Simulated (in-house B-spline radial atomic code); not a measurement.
Inner levels of curium as electrons are removed. A shift is the extra binding of the orbital against the neutral atom ([Rn] 5f5/2(6) 5f7/2(1) 6d3/2(1) 7s2). The density at the nucleus is averaged over the nuclear charge. Computed with an all-electron radial atomic-structure program (B-spline basis): Dirac-Hartree-Fock, jj configuration that fills j = l - 1/2 first, finite nuclei.

A number in brackets counts the electrons of a j subshell.

```json
{"ion": "Cm57+", "configuration": "[Kr] 4d3/2(3)", "shift of 3p3/2 (eV)": "3038.27", "shift of 2p3/2 (eV)": "3169.92", "shift of 1s1/2 (eV)": "3184.98", "radius of 3p3/2 (bohr)": "0.1456", "radius of 2p3/2 (bohr)": "0.053288", "radius of 1s1/2 (bohr)": "0.012807", "Σ<r²> (bohr²)": "1.4145", "change of density at nucleus (bohr⁻³)": "1451.74"}
{"ion": "Cm58+", "configuration": "[Kr] 4d3/2(2)", "shift of 3p3/2 (eV)": "3138.6", "shift of 2p3/2 (eV)": "3284.3", "shift of 1s1/2 (eV)": "3301.62", "radius of 3p3/2 (bohr)": "0.14543", "radius of 2p3/2 (bohr)": "0.053277", "radius of 1s1/2 (bohr)": "0.012807", "Σ<r²> (bohr²)": "1.3134", "change of density at nucleus (bohr⁻³)": "3090.85"}
{"ion": "Cm59+", "configuration": "[Kr] 4d3/2(1)", "shift of 3p3/2 (eV)": "3239.78", "shift of 2p3/2 (eV)": "3399.86", "shift of 1s1/2 (eV)": "3419.51", "radius of 3p3/2 (bohr)": "0.14525", "radius of 2p3/2 (bohr)": "0.053266", "radius of 1s1/2 (bohr)": "0.012807", "Σ<r²> (bohr²)": "1.2142", "change of density at nucleus (bohr⁻³)": "4756.7"}
{"ion": "Cm60+", "configuration": "[Ar] 3d10 4s2 4p6", "shift of 3p3/2 (eV)": "3341.82", "shift of 2p3/2 (eV)": "3516.6", "shift of 1s1/2 (eV)": "3538.67", "radius of 3p3/2 (bohr)": "0.14508", "radius of 2p3/2 (bohr)": "0.053254", "radius of 1s1/2 (bohr)": "0.012807", "Σ<r²> (bohr²)": "1.117", "change of density at nucleus (bohr⁻³)": "6448.76"}
{"ion": "Cm61+", "configuration": "[Ar] 3d10 4s2 4p1/2(2) 4p3/2(3)", "shift of 3p3/2 (eV)": "3438.58", "shift of 2p3/2 (eV)": "3627.77", "shift of 1s1/2 (eV)": "3660.42", "radius of 3p3/2 (bohr)": "0.14509", "radius of 2p3/2 (bohr)": "0.053246", "radius of 1s1/2 (bohr)": "0.012807", "Σ<r²> (bohr²)": "1.0139", "change of density at nucleus (bohr⁻³)": "8351.51"}
{"ion": "Cm62+", "configuration": "[Ar] 3d10 4s2 4p1/2(2) 4p3/2(2)", "shift of 3p3/2 (eV)": "?", "shift of 2p3/2 (eV)": "?", "shift of 1s1/2 (eV)": "?", "radius of 3p3/2 (bohr)": "?", "radius of 2p3/2 (bohr)": "?", "radius of 1s1/2 (bohr)": "?", "Σ<r²> (bohr²)": "?", "change of density at nucleus (bohr⁻³)": "?"}
{"ion": "Cm63+", "configuration": "[Ar] 3d10 4s2 4p1/2(2) 4p3/2(1)", "shift of 3p3/2 (eV)": "3634.06", "shift of 2p3/2 (eV)": "3852.79", "shift of 1s1/2 (eV)": "3907.2", "radius of 3p3/2 (bohr)": "0.14481", "radius of 2p3/2 (bohr)": "0.053225", "radius of 1s1/2 (bohr)": "0.012806", "Σ<r²> (bohr²)": "0.81245", "change of density at nucleus (bohr⁻³)": "12231.4"}
{"ion": "Cm64+", "configuration": "[Ar] 3d10 4s2 4p1/2(2)", "shift of 3p3/2 (eV)": "3732.75", "shift of 2p3/2 (eV)": "3966.64", "shift of 1s1/2 (eV)": "4032.23", "radius of 3p3/2 (bohr)": "0.14467", "radius of 2p3/2 (bohr)": "0.053214", "radius of 1s1/2 (bohr)": "0.012806", "Σ<r²> (bohr²)": "0.71397", "change of density at nucleus (bohr⁻³)": "14208.7"}
{"ion": "Cm65+", "configuration": "[Ar] 3d10 4s2 4p1/2(1)", "shift of 3p3/2 (eV)": "3841.18", "shift of 2p3/2 (eV)": "4092.53", "shift of 1s1/2 (eV)": "4175.6", "radius of 3p3/2 (bohr)": "0.14447", "radius of 2p3/2 (bohr)": "0.053196", "radius of 1s1/2 (bohr)": "0.012805", "Σ<r²> (bohr²)": "0.6319", "change of density at nucleus (bohr⁻³)": "10139.4"}
{"ion": "Cm66+", "configuration": "[Ar] 3d10 4s2", "shift of 3p3/2 (eV)": "3950.34", "shift of 2p3/2 (eV)": "4219.44", "shift of 1s1/2 (eV)": "4320.33", "radius of 3p3/2 (bohr)": "0.14426", "radius of 2p3/2 (bohr)": "0.053178", "radius of 1s1/2 (bohr)": "0.012805", "Σ<r²> (bohr²)": "0.55111", "change of density at nucleus (bohr⁻³)": "5970.47"}
{"ion": "Cm67+", "configuration": "[Ar] 3d10 4s1", "shift of 3p3/2 (eV)": "?", "shift of 2p3/2 (eV)": "?", "shift of 1s1/2 (eV)": "?", "radius of 3p3/2 (bohr)": "?", "radius of 2p3/2 (bohr)": "?", "radius of 1s1/2 (bohr)": "?", "Σ<r²> (bohr²)": "?", "change of density at nucleus (bohr⁻³)": "?"}
{"ion": "Cm68+", "configuration": "[Ar] 3d10", "shift of 3p3/2 (eV)": "4164.54", "shift of 2p3/2 (eV)": "4465.73", "shift of 1s1/2 (eV)": "4592.58", "radius of 3p3/2 (bohr)": "0.14387", "radius of 2p3/2 (bohr)": "0.053148", "radius of 1s1/2 (bohr)": "0.012804", "Σ<r²> (bohr²)": "0.38737", "change of density at nucleus (bohr⁻³)": "-83621.1"}
{"ion": "Cm69+", "configuration": "[Ar] 3d3/2(4) 3d5/2(5)", "shift of 3p3/2 (eV)": "4325.73", "shift of 2p3/2 (eV)": "4683.52", "shift of 1s1/2 (eV)": "4820.45", "radius of 3p3/2 (bohr)": "0.14327", "radius of 2p3/2 (bohr)": "0.053103", "radius of 1s1/2 (bohr)": "0.012804", "Σ<r²> (bohr²)": "0.3648", "change of density at nucleus (bohr⁻³)": "-80465.1"}
{"ion": "Cm70+", "configuration": "[Ar] 3d3/2(4) 3d5/2(4)", "shift of 3p3/2 (eV)": "4488.17", "shift of 2p3/2 (eV)": "4903.34", "shift of 1s1/2 (eV)": "5050.72", "radius of 3p3/2 (bohr)": "0.14267", "radius of 2p3/2 (bohr)": "0.053056", "radius of 1s1/2 (bohr)": "0.012804", "Σ<r²> (bohr²)": "0.34273", "change of density at nucleus (bohr⁻³)": "-77260.5"}
{"ion": "Cm71+", "configuration": "[Ar] 3d3/2(4) 3d5/2(3)", "shift of 3p3/2 (eV)": "4651.88", "shift of 2p3/2 (eV)": "5125.2", "shift of 1s1/2 (eV)": "5283.37", "radius of 3p3/2 (bohr)": "0.14207", "radius of 2p3/2 (bohr)": "0.053009", "radius of 1s1/2 (bohr)": "0.012804", "Σ<r²> (bohr²)": "0.32115", "change of density at nucleus (bohr⁻³)": "-74007.2"}
{"ion": "Cm72+", "configuration": "[Ar] 3d3/2(4) 3d5/2(2)", "shift of 3p3/2 (eV)": "?", "shift of 2p3/2 (eV)": "?", "shift of 1s1/2 (eV)": "?", "radius of 3p3/2 (bohr)": "?", "radius of 2p3/2 (bohr)": "?", "radius of 1s1/2 (bohr)": "?", "Σ<r²> (bohr²)": "?", "change of density at nucleus (bohr⁻³)": "?"}
{"ion": "Cm73+", "configuration": "[Ar] 3d3/2(4) 3d5/2(1)", "shift of 3p3/2 (eV)": "4983.06", "shift of 2p3/2 (eV)": "5574.99", "shift of 1s1/2 (eV)": "5755.85", "radius of 3p3/2 (bohr)": "0.14088", "radius of 2p3/2 (bohr)": "0.052912", "radius of 1s1/2 (bohr)": "0.012804", "Σ<r²> (bohr²)": "0.27939", "change of density at nucleus (bohr⁻³)": "-67354.1"}
{"ion": "Cm74+", "configuration": "[Ar] 3d3/2(4)", "shift of 3p3/2 (eV)": "5150.53", "shift of 2p3/2 (eV)": "5802.92", "shift of 1s1/2 (eV)": "5995.68", "radius of 3p3/2 (bohr)": "0.14029", "radius of 2p3/2 (bohr)": "0.052862", "radius of 1s1/2 (bohr)": "0.012804", "Σ<r²> (bohr²)": "0.25919", "change of density at nucleus (bohr⁻³)": "-63954"}
{"ion": "Cm75+", "configuration": "[Ar] 3d3/2(3)", "shift of 3p3/2 (eV)": "5327.58", "shift of 2p3/2 (eV)": "6047.39", "shift of 1s1/2 (eV)": "6250.46", "radius of 3p3/2 (bohr)": "0.13964", "radius of 2p3/2 (bohr)": "0.052815", "radius of 1s1/2 (bohr)": "0.012804", "Σ<r²> (bohr²)": "0.24057", "change of density at nucleus (bohr⁻³)": "-60108.1"}
{"ion": "Cm76+", "configuration": "[Ar] 3d3/2(2)", "shift of 3p3/2 (eV)": "5505.95", "shift of 2p3/2 (eV)": "6294.15", "shift of 1s1/2 (eV)": "6507.89", "radius of 3p3/2 (bohr)": "0.13899", "radius of 2p3/2 (bohr)": "0.052767", "radius of 1s1/2 (bohr)": "0.012805", "Σ<r²> (bohr²)": "0.22235", "change of density at nucleus (bohr⁻³)": "-56204.7"}
{"ion": "Cm77+", "configuration": "[Ar] 3d3/2(1)", "shift of 3p3/2 (eV)": "5685.65", "shift of 2p3/2 (eV)": "6543.19", "shift of 1s1/2 (eV)": "6767.98", "radius of 3p3/2 (bohr)": "0.13835", "radius of 2p3/2 (bohr)": "0.052719", "radius of 1s1/2 (bohr)": "0.012805", "Σ<r²> (bohr²)": "0.20454", "change of density at nucleus (bohr⁻³)": "-52243.8"}
{"ion": "Cm78+", "configuration": "[Ne] 3s2 3p6", "shift of 3p3/2 (eV)": "5866.68", "shift of 2p3/2 (eV)": "6794.5", "shift of 1s1/2 (eV)": "7030.73", "radius of 3p3/2 (bohr)": "0.13771", "radius of 2p3/2 (bohr)": "0.052669", "radius of 1s1/2 (bohr)": "0.012805", "Σ<r²> (bohr²)": "0.18712", "change of density at nucleus (bohr⁻³)": "-48225.2"}
{"ion": "Cm79+", "configuration": "[Ne] 3s2 3p1/2(2) 3p3/2(3)", "shift of 3p3/2 (eV)": "6036.9", "shift of 2p3/2 (eV)": "7016.44", "shift of 1s1/2 (eV)": "7292.35", "radius of 3p3/2 (bohr)": "0.13715", "radius of 2p3/2 (bohr)": "0.052664", "radius of 1s1/2 (bohr)": "0.012803", "Σ<r²> (bohr²)": "0.16414", "change of density at nucleus (bohr⁻³)": "-43768.5"}
{"ion": "Cm80+", "configuration": "[Ne] 3s2 3p1/2(2) 3p3/2(2)", "shift of 3p3/2 (eV)": "6208.07", "shift of 2p3/2 (eV)": "7239.86", "shift of 1s1/2 (eV)": "7556.01", "radius of 3p3/2 (bohr)": "0.13664", "radius of 2p3/2 (bohr)": "0.052619", "radius of 1s1/2 (bohr)": "0.012802", "Σ<r²> (bohr²)": "0.14149", "change of density at nucleus (bohr⁻³)": "-39263.4"}
```

(1) Fill in the row of Cm62+.

(2) Fill in the row of Cm67+.

(3) Fill in the row of Cm72+.

Answers

(1) shift of 3p3/2 (eV): 3536; shift of 2p3/2 (eV): 3739.84; shift of 1s1/2 (eV): 3783.26; radius of 3p3/2 (bohr): 0.14495; radius of 2p3/2 (bohr): 0.053236; radius of 1s1/2 (bohr): 0.012807; Σ<r²> (bohr²): 0.91243; change of density at nucleus (bohr⁻³): 10279.

(2) shift of 3p3/2 (eV): 4057.13; shift of 2p3/2 (eV): 4342.16; shift of 1s1/2 (eV): 4455.92; radius of 3p3/2 (bohr): 0.14407; radius of 2p3/2 (bohr): 0.053163; radius of 1s1/2 (bohr): 0.012804; Σ<r²> (bohr²): 0.46869; change of density at nucleus (bohr⁻³): -38433.2.

(3) shift of 3p3/2 (eV): 4816.84; shift of 2p3/2 (eV): 5349.08; shift of 1s1/2 (eV): 5518.42; radius of 3p3/2 (bohr): 0.14147; radius of 2p3/2 (bohr): 0.052961; radius of 1s1/2 (bohr): 0.012804; Σ<r²> (bohr²): 0.30004; change of density at nucleus (bohr⁻³): -70705.1.

Run times: 25 timed runs behind this took 0.14 to 1.8 s of wall time each (median 0.39 s), on one thread (processor not recorded).
